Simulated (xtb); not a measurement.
xtb input (GFN1-xTB):

```bash
xtb mol.xyz --gfn 1 --opt tight --chrg 0 --uhf 0
```
mol.xyz:
```
3

Hg     0.00000000     0.00000000     0.00000000
Cl    -0.00000000    -0.00000000    -2.28483868
Cl     0.00000000     0.00000000     2.28483868
```

End of the output:

```
         :::::::::::::::::::::::::::::::::::::::::::::::::::::
         ::                     SUMMARY                     ::
         :::::::::::::::::::::::::::::::::::::::::::::::::::::
         :: total energy              -9.412336216794 Eh    ::
         :: gradient norm              0.000235165827 Eh/a0 ::
         :: HOMO-LUMO gap              5.111612914876 eV    ::
         ::.................................................::
         :: SCC energy                -9.417355939456 Eh    ::
         :: -> electrostatic           0.031259948492 Eh    ::
         :: repulsion energy           0.006023515067 Eh    ::
         :: dispersion energy         -0.001003792405 Eh    ::
         :: halogen bond corr.         0.000000000000 Eh    ::
         :: add. restraining           0.000000000000 Eh    ::
         :: total charge               0.000000000000 e     ::
         :::::::::::::::::::::::::::::::::::::::::::::::::::::

           -------------------------------------------------
          |                Property Printout                |
           -------------------------------------------------

    * Orbital Energies and Occupations

         #    Occupation            Energy/Eh            Energy/eV
      -------------------------------------------------------------
         1        2.0000           -0.9223560             -25.0986
         2        2.0000           -0.9221853             -25.0939
         3        2.0000           -0.5901517             -16.0588
         4        2.0000           -0.4984398             -13.5632
         5        2.0000           -0.4973337             -13.5331
         6        2.0000           -0.4973337             -13.5331
         7        2.0000           -0.4889313             -13.3045
         8        2.0000           -0.4889313             -13.3045 (HOMO)
         9                         -0.3010830              -8.1929 (LUMO)
        10                         -0.1662957              -4.5251
        11                         -0.1662957              -4.5251
        12                         -0.0542153              -1.4753
        13                         -0.0542153              -1.4753
        14                         -0.0542079              -1.4751
        15                         -0.0542079              -1.4751
        16                         -0.0541569              -1.4737
        17                         -0.0541569              -1.4737
        18                         -0.0541414              -1.4733
        19                         -0.0368090              -1.0016
       ...                                ...                  ...
        22                          0.3814202              10.3790
      -------------------------------------------------------------
                  HL-Gap            0.1878483 Eh            5.1116 eV
             Fermi-level           -0.3950071 Eh          -10.7487 eV

  Mulliken/CM5 charges         n(s)   n(p)   n(d)
     1Hg    0.44086  0.53773   1.082  0.477  0.000
     2Cl   -0.22043 -0.26886   1.920  5.301 -0.001
     3Cl   -0.22043 -0.26886   1.920  5.301 -0.001

Wiberg/Mayer (AO) data.
largest (>0.10) Wiberg bond orders for each atom

 ---------------------------------------------------------------------------
     #   Z sym  total        # sym  WBO       # sym  WBO       # sym  WBO
 ---------------------------------------------------------------------------
     1  80 Hg   1.865 --     2 Cl   0.933     3 Cl   0.933
     2  17 Cl   1.156 --     1 Hg   0.933     3 Cl   0.223
     3  17 Cl   1.156 --     1 Hg   0.933     2 Cl   0.223
 ---------------------------------------------------------------------------

Topologies differ in total number of bonds
Writing topology from bond orders to xtbtopo.mol

 dipole moment from electron density (au)
     X       Y       Z
  -0.0000  -0.0000  -0.0000  total (Debye):    0.000

           -------------------------------------------------
Note: The following floating-point exceptions are signalling: IEEE_DIVIDE_BY_ZERO IEEE_DENORMAL
normal termination of xtb
          |                Geometry Summary                 |
           -------------------------------------------------

      molecular mass/u    :      271.5050422
   center of mass at/Å    :        0.0000000       0.0000000       0.0000000
  moments of inertia/u·Å² :        0.0000000E+00   0.3701633E+03   0.3701633E+03
rotational constants/cm⁻¹ :             Infinity   0.4554107E-01   0.4554107E-01

 * 2 selected distances

     #   Z          #   Z                                           value/Å
     1  80 Hg       2  17 Cl                                      2.2848389 (max)
     1  80 Hg       3  17 Cl                                      2.2848389

 * 1 distinct bonds (by element types)

   Z      Z             #   av. dist./Å        max./Å        min./Å
  17 Cl  80 Hg          2     2.2848389     2.2848389     2.2848389

optimized geometry written to: xtbopt.xyz

           -------------------------------------------------
          | TOTAL ENERGY               -9.412336216794 Eh   |
          | GRADIENT NORM               0.000235165827 Eh/α |
          | HOMO-LUMO GAP               5.111612914876 eV   |
           -------------------------------------------------

------------------------------------------------------------------------
------------------------------------------------------------------------
 total:
 SCF:
 ANC optimizer:
```
